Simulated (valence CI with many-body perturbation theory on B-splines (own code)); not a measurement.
# Ac6+: one-electron terms

Method: valence CI with perturbative core correlation (CI+MBPT): five valence electrons over a frozen Dirac-Fock core [Xe] 4f14 5d10, a basis of 9 s, 9 p, 8 d, 6 f, 3 g, 1 h functions for each j, with the one-electron correlation potential Σ1 (screened to all orders), the two-electron term Σ2, the three-electron term Σ3, Breit, model QED; selected single and double excitations, second order for the rest, scaled by the run's own slope (own B-spline code, finite nucleus).

Against measured spectra of neutral and singly charged lanthanides and actinides this method errs by a few hundred cm⁻¹ within a configuration and by up to about 5,000 between configurations. No measured spectrum was set against this ion. As an estimate, levels hold to about 250 cm⁻¹ or 0.2 % of their energy and the worst to 1 %, as in measured heavy ions of charge 2 to 7; those with d or f electrons hold less well. Core correlation moves these levels by up to 12000 cm⁻¹, and in measured spectra 5 to 20 % of such shifts remained as error; rates that hang on mixing are uncertain with them. Among the levels kept, up to 470 cm⁻¹ of a level comes from second order outside the variational space, and about a tenth of that is noise between levels of different J, which matters for small intervals.

These are the spectroscopic orbitals of the CI (the correlating ones are not listed), shaped by the core and the other valence electrons. h is the expectation value of the core's Dirac-Fock operator, without the valence repulsion; Σ1 is computed up to l = 3 at one energy for each symmetry, that of its lowest orbital but kept below the first core excitation, so for empty shells it is not the orbital's own correlation shift; Breit and QED include the response of the core.

```
Orbital  h (hartree)  Σ1 (cm⁻¹)  Breit (cm⁻¹)  QED (cm⁻¹)  ⟨r⟩ (bohr)
  6s1/2      -5.8525     -18316           782         913       1.560
  7s1/2      -3.2444      -4321           270         297       2.943
  8s1/2       -2.064      -1719           119         131       4.791
  9s1/2      -1.4344       -895          65.5        72.0       7.038
  6p1/2      -5.1495     -16122          1190        63.2       1.702
  7p1/2      -2.9166      -3780           387        19.0       3.243
  8p1/2      -1.8948      -1631           184         9.1       5.185
  9p1/2      -1.3343       -878           104         5.1       7.542
  6p3/2      -4.7663     -13436           483        98.0       1.860
  7p3/2       -2.754      -3413           169        33.1       3.452
  8p3/2      -1.8098      -1514          97.6        16.3       5.443
  9p3/2      -1.2841       -828          56.3         9.4       7.850
  6d3/2      -3.7378      -6851           191       -30.8       2.300
  7d3/2      -2.2652      -2229          79.3       -12.4       4.135
  8d3/2      -1.5413      -1111          43.3        -6.7       6.342
  6d5/2       -3.675      -6356          77.5       -12.7       2.350
  7d5/2      -2.2363      -2121          33.6        -5.1       4.196
  8d5/2      -1.5252      -1067          19.6        -2.8       6.415
  5f5/2      -4.4205     -14619          -267       -82.6       1.488
  6f5/2      -2.5055      -2884         -51.8       -22.4       3.452
  5f7/2      -4.3976     -13812          -401       -65.2       1.506
  6f7/2      -2.4951      -2791         -91.1       -17.4       3.470
  5g7/2      -2.1944                     -6.2        -0.2       3.678
  5g9/2      -2.1958                     -6.5         0.0       3.674
```

Among the shells of the start configuration 6s2 6p3, Σ1 is largest in size for 6s1/2, where it is 1.4 % of h.

Lowest root of each symmetry, sizes in configuration state functions:

```
   J  Parity  Roots  Reference  Variational  Second order  Change by selected CI (cm⁻¹)  Change by second order (cm⁻¹)
 1/2    even      6         37        40000       2129120                        -14634                            -93
 3/2    even      8         64        39984       3852882                        -13347                           -164
 5/2    even      7         76        39997       4664459                        -11949                           -176
 7/2    even      4         67        39147       5044817                        -13230                           -301
 9/2    even      2         49        40000       4082291                        -13747                           -223
 1/2     odd      4         37        39999       2209672                        -14329                            -75
 3/2     odd      9         59        39996       5230473                        -10908                           -124
 5/2     odd      9         58        39992       6059961                        -10372                           -251
 7/2     odd      8         46        39999       6598124                        -14489                           -234
 9/2     odd      6         27        39997       6142866                        -13633                           -273
11/2     odd      3         14        39996       4780536                        -14716                           -187
```

Timing: the run behind this took 12 min of wall time on one thread of Intel Xeon at 2.3 GHz. The host was shared with other jobs.
